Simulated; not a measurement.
Reactions of BFH$_{7}$NSi$_{2}$, SMILES `B[SiH2][SiH](N)F`.

Computed with an electronic-structure code on PBE0-D4/def2-TZVP structures; ΔE is electronic, products minus reactants. CCSD(T)/CBS adds triple-zeta CCSD(T) − MP2 to the extrapolated MP2 energy (def2 sets, frozen cores). This one scheme is used for every species, atoms too. Functionals use def2-TZVPP. Open shells (•) are unrestricted, without spin–orbit coupling. Spin–orbit coupling would lower the free atoms: a little for B, F, Si. For Se outer-core shells are correlated without core-valence functions, so the limit isn't a true one: a few kJ/mol of doubt a bond, and 10 to 20 or more in all where bonds break to atoms. Scalar relativity is left out up to krypton. Each species was taken in one conformer, which may not be the lowest.

```
                                                                     reaction  CCSD(T)/CBS(def2) (kJ/mol)
                          `B[SiH2][SiH](N)F` + H₂O → `N[SiH](F)[SiH2]O` + BH₃                           ?
                           `B[SiH2][SiH](N)F` + NH₃ → `B[SiH2]N` + `N[SiH2]F`                         -39
                             `B[SiH2][SiH](N)F` → B• + F• + 7 H• + N• + 2 Si•                           ?
                          `B[SiH2][SiH](N)F` + H–F → `N[SiH](F)[SiH2]F` + BH₃                           ?
`B[SiH2][SiH](N)F` + `C[SiH](N)[SeH]` → `N[SiH](F)[SeH]` + `B[SiH2][SiH](C)N`                           7
`B[SiH2][SiH](N)F` + `N[Si](F)(Cl)Cl` → `N[SiH](F)[Si](N)(Cl)Cl` + `B[SiH2]F`                          29
                  `B[SiH2][SiH](N)F` + `N=CCl` → `B[SiH2]Cl` + `N=C[SiH](N)F`                        -129
                    `B[SiH2][SiH](N)F` + `FCCl` → `BCCl` + `N[SiH](F)[SiH2]F`                        -218
                                     `B[SiH2][SiH](N)F` → `FBN([SiH3])[SiH3]`                        -188
  `B[SiH2][SiH](N)F` + `CS[SiH](N)F` → `N[Si@@H](F)S[Si@@H](N)F` + `B[SiH2]C`                        -124
```

(1) Fill in the missing values. (Estimate.)

Largest T1 diagnostic: 0.014, for B•.

Results:

(1) The program gave: `B[SiH2][SiH](N)F` + H₂O → `N[SiH](F)[SiH2]O` + BH₃: -80.9 kJ/mol; `B[SiH2][SiH](N)F` → B• + F• + 7 H• + N• + 2 Si•: +4006.4 kJ/mol; `B[SiH2][SiH](N)F` + H–F → `N[SiH](F)[SiH2]F` + BH₃: -123.3 kJ/mol.

Wall times of runs on species here (2 to 15 atoms): PBE0-D4/def2-TZVPP single point (24 runs), 0.15 to 19 s each on 2 to 4 threads, plus one NVIDIA H100 GPU for 2 of the runs; PBE0-D4/def2-TZVP relaxation (23 runs), 0.76 s to 2.4 min each on 2 to 4 threads, plus one NVIDIA H100 GPU for 2 of the runs; CCSD(T)/def2-TZVPP single point (24 runs), 0.25 s to 4.3 min each on 2 to 4 threads, plus one NVIDIA H100 GPU for 2 of the runs; PBE0-D4/def2-TZVP vibrational analysis (19 runs), 0.8 s to 4.3 min each on 2 to 4 threads, plus one NVIDIA H100 GPU for one of the runs. They ran on various AMD EPYC, Arm Neoverse and Intel Xeon processors (where recorded). Some hosts and some GPUs were shared, and the program was a development build.
